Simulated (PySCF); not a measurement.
Compound: C5H8Se.
SMILES with atom numbers: `[CH:1]1=[CH:2][Se:3][CH2:4][CH2:5][CH2:6]1`

Definitions: NICS(0) = −σiso at the ring centroid; NICS(1) = −σiso and NICS(1)zz = −σzz at ±1 Å along the ring normal z. Level: GIAO KT3/pcSseg-2 (PySCF, non-relativistic, gas phase) on the PBE0-D3(BJ)/def2-SVP geometry, one conformer. Spin–orbit coupling is left out although an atom past zinc is present.

Ring bond lengths (Å): C1–C2 1.339, C2–Se3 1.888, Se3–C4 1.954, C4–C5 1.519, C5–C6 1.525, C6–C1 1.499.

Q: Give the NICS values of each ring in ppm.

A: 
```tsv
ring	type	NICS(0)	NICS(1), two faces	NICS(1)zz, two faces	rms pucker (Å)	centre to ring atoms, mean (Å)
C1–C2–Se3–C4–C5–C6	6-membered ring with Se; formal bonds 1 double, 5 single	-1.0	-0.4 / 0.0	5.6 / 5.3	0.21	1.57
```

Q: What can be read from them?

A: 
- C1–C2–Se3–C4–C5–C6: mean NICS(1)zz 5.5 ppm, deshielded. C4, C5, C6 have four or more neighbours, and the NICS criterion for π rings isn't applied.

Q: List the ring angles.

A: 
- C1–C2–Se3–C4–C5–C6: C1 126.2°, C2 126.7°, Se3 96.5°, C4 112.2°, C5 113.5°, C6 114.6°; sum 689.6° against 720° for a flat convex ring.

Q: How do the values depend on the level or the medium?

A: 
| level | NICS(0), C1–C2–Se3–C4–C5–C6 | mean NICS(1)zz, C1–C2–Se3–C4–C5–C6 |
| --- | --- | --- |
| KT3/pcSseg-2, gas | -1.0 | 5.5 |
| PBE0/pcSseg-1, gas | -1.5 | 4.7 |

The geometry is the same throughout.

Wall times with 14 atoms in the input: PBE0/pcSseg-1 NMR shielding, 24 s; KT3/pcSseg-2 NMR shielding, 80 s. They ran on one thread of Arm Neoverse V2. The times give a sense of scale, and aren't a controlled comparison. The hosts were shared with other jobs, which can slow a run.
